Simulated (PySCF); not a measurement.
**Assignment exercise: C₆H₁₂OSi₂**

Numbering as in the mapped SMILES `[CH3:1][C:2]1=[C:3]2[SiH2:4][O:5][SiH2:6][C@H:7]2[CH2:8][CH2:9]1`. Each H is labelled by its parent atom. Ha(Si4), Ha(Si6) are cis to C8 on the ring; Ha(C8), Ha(C9) are cis to Si6 on the ring; Hb(Si4), Hb(Si6) are trans to C8 on the ring; Hb(C8), Hb(C9) are trans to Si6 on the ring.

Level of theory: PBE0/pcSseg-1 with gauge-including orbitals, coordinates at the GFN2-xTB level, in PySCF 2.14.0 with density-fitted response routines (relativity neglected, isolated molecule, a single conformation, averaged over atoms made equivalent by symmetry, fast rotation or ring inversion).

Scale: TMS for ¹³C and ¹H (reference shieldings calculated alike).

**Question.** Assign these signals to the numbered atoms. ¹³C{¹H} NMR (computed): δ 161.9 (C), 143.8 (C), 48.0 (CH2), 44.5 (CH), 32.0 (CH2), 22.0 (CH3).

**Answer.** 
```tsv
δ (ppm)	atoms	environment	reason
161.9	C2	fully substituted alkene carbon	the olefinic region
143.8	C3	fully substituted alkene carbon	–
48.0	C9	allylic sp3 CH2	aliphatic region, no heteroatom directly attached
44.5	C7	allylic sp3 CH bonded to Si	–
32.0	C8	sp3 CH2 in a ring	aliphatic region, no heteroatom directly attached
22.0	C1	allylic methyl carbon	saturated and bonded to C and H only
```

**Question.** Assign these signals to the numbered atoms. ¹H NMR (500 MHz, computed): δ 5.45 (m, 1H), 5.34 (m, 1H), 5.27 (m, 1H), 4.86 (m, 1H), 2.84 (m, 1H), 2.83 (m, 1H), 2.45 (m, 1H), 2.04 (m, 1H), 2.00 (s, 3H), 1.81 (m, 1H).

**Answer.** 
| δ (ppm) | atoms | environment | reason |
| --- | --- | --- | --- |
| 5.45 | Ha(Si4) | hydrogen on a silicon bonded to C, O, in a 5-membered ring | – |
| 5.34 | Hb(Si4) | hydrogen on a silicon bonded to C, O, in a 5-membered ring | – |
| 5.27 | Hb(Si6) | hydrogen on a silicon bonded to C, O, in a 5-membered ring | – |
| 4.86 | Ha(Si6) | hydrogen on a silicon bonded to C, O, in a 5-membered ring | – |
| 2.84 | H(C7) | hydrogen on an allylic sp3 CH bonded to Si | allylic position |
| 2.83 | Hb(C9) | hydrogen on an allylic sp3 CH2 | allylic position |
| 2.45 | Ha(C9) | hydrogen on an allylic sp3 CH2 | – |
| 2.04 | Hb(C8) | hydrogen on an sp3 CH2 in a ring | – |
| 2.00 | H(C1) | hydrogen on an allylic methyl carbon | allylic position |
| 1.81 | Ha(C8) | hydrogen on an sp3 CH2 in a ring | – |

Ha(Si4) and Hb(Si4); Hb(Si4) and Hb(Si6); H(C7) and Hb(C9); Hb(C8) and H(C1) lie closer than the usual error of such a calculation, so a measured spectrum could show them in the other order.

Shifts are as computed. Against solution values, carbons near 30 ppm lie about +3 ppm off and those near 130 ppm about +5 ppm. Of 1211 compounds with measured shifts, 218 miss one by over three times the rms of a fit or turn the order of signals round; such compounds aren't used in these exercises. Multiplicities follow the n + 1 count of equivalent neighbours, as no J values were calculated; m marks all less simple cases, F and P coupling included.

Cost: the PBE0/pcSseg-1 NMR shielding run behind this (21 atoms in its input) took 2.6 min of wall time on one thread of Intel Xeon at 2.5 GHz, with a peak memory of 1 GiB. The host was shared, so the time is rough.
